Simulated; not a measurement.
Consider the ligand exchange at the Si–S bond: `[SiH3]S[CH2][GeH3]` + `N=C(O)F` → `O/C(F)=N/[SiH3]` + `S[CH2][GeH3]`.

Program: an electronic-structure code. Geometries: PBE0-D4/def2-TZVP. ΔE: electronic, gas phase. CCSD(T)/CBS adds triple-zeta CCSD(T) − MP2 to the extrapolated MP2 energy (def2 sets, frozen cores). Functionals use def2-TZVPP. B3LYP here is the variant with VWN-RPA as its local correlation; programs differ in this. HSE06 is defined as in plane-wave codes. For Ge outer-core shells are correlated without core-valence functions, which leaves a few kJ/mol of doubt a bond. Scalar relativity is left out up to krypton. One conformer a species, not always the lowest.

`[SiH3]S[CH2][GeH3]`:

Z-matrix (Å, degrees):
```
Si
S 1 2.127
H 1 1.484 2 106.9
H 1 1.488 2 110.7 3 120.1
H 1 1.488 2 110.7 3 -120.1
C 2 1.816 1 99.0 3 180.0
Ge 6 1.967 2 109.8 1 179.7
H 6 1.092 2 110.4 1 -60.3
H 6 1.092 2 110.4 1 59.9
H 7 1.535 6 109.4 2 60.0
H 7 1.535 6 109.4 2 -60.4
H 7 1.538 6 108.6 2 179.8
```

`N=C(O)F`:

Z-matrix (Å, degrees):
```
C
O 1 1.323
F 1 1.325 2 108.5
N 1 1.249 2 125.5 3 -180.0
H 2 0.965 1 106.6 3 180.0
H 4 1.013 1 112.0 2 -180.0
```

`O/C(F)=N/[SiH3]`:

```xyz
9

O    -0.088   -2.395    0.554
C    -0.065   -1.214   -0.047
F    -0.156   -1.432   -1.354
N     0.025   -0.106    0.503
Si    0.065    1.486   -0.167
H    -0.021   -2.221    1.501
H     1.338    2.123    0.254
H    -1.072    2.247    0.406
H    -0.027    1.510   -1.651
```

`S[CH2][GeH3]`:

Cartesian coordinates in Å:
```
S -1.381 1.374 -0.741
C 0.246 0.586 -0.693
Ge 0.429 -0.679 0.796
H -2.119 0.251 -0.708
H 0.958 1.401 -0.551
H 0.476 0.110 -1.647
H 1.797 -1.386 0.741
H -0.688 -1.731 0.676
H 0.283 0.074 2.126
```

Problem. Is it downhill or uphill in electronic energy at CCSD(T)/CBS, and by how much? (Best estimate.)

Solution. The program gave: Uphill: ΔE = +1.7 kcal/mol.

Problem. What do these levels give: BLYP-D4, r2SCAN-D4, r2SCAN0-D4, HSE06-D4, CAM-B3LYP-D4, ωB97X-V, PBE, B3LYP, HSE06, LC-ωPBE, HF/CBS(def2), MP2/CBS(def2)? (Estimate.)

Solution. Computed: BLYP-D4 1.0, r2SCAN-D4 1.6, r2SCAN0-D4 1.7, HSE06-D4 2.7, CAM-B3LYP-D4 -0.1, ωB97X-V 1.1, PBE 2.5, B3LYP 0.0, HSE06 2.3, LC-ωPBE 1.4, HF/CBS(def2) -1.4, MP2/CBS(def2) 1.8 kcal/mol.

Largest T1 diagnostic among the species: 0.013.

In def2-TZVPP, CCSD(T) changes the Hartree–Fock value by +2.4 kcal/mol (the triples alone add +0.4 kcal/mol) and MP2 changes it by +2.5 kcal/mol. The D4 term adds +0.8 kcal/mol with B3LYP and +0.5 kcal/mol with PBE0; it sums over pairs of atoms, weighted by their polarisabilities, and B3LYP, whose exchange is more repulsive, gets the larger term. Leaving LDA and LC-ωPBE aside and taking each functional with its dispersion term where it has one, the values, not all of them listed here, spread over 3.4 kcal/mol, from CAM-B3LYP-D4 to revPBE-D4. LDA lies −0.9 kcal/mol from PBE without D4.

Wall-clock times of runs on species here (6 to 12 atoms): revPBE-D4/def2-TZVPP single point (4 runs), 1.9 to 3 s each; PBE-D4/def2-TZVPP single point (4 runs), 1.2 to 3.6 s each; CAM-B3LYP-D4/def2-TZVPP single point (4 runs), 1.4 to 5.5 s each; B3LYP-D4/def2-TZVPP single point (4 runs), 1.7 to 7 s each; PBE0-D4/def2-TZVP relaxation (4 runs), 15 s to 2.5 min each; PBE0-D4/def2-TZVP vibrational analysis (4 runs), 36 s to 3.5 min each. They ran on 2 to 4 threads of various AMD EPYC and Arm Neoverse processors (where recorded). Some hosts were shared with other jobs. The program was a development build.
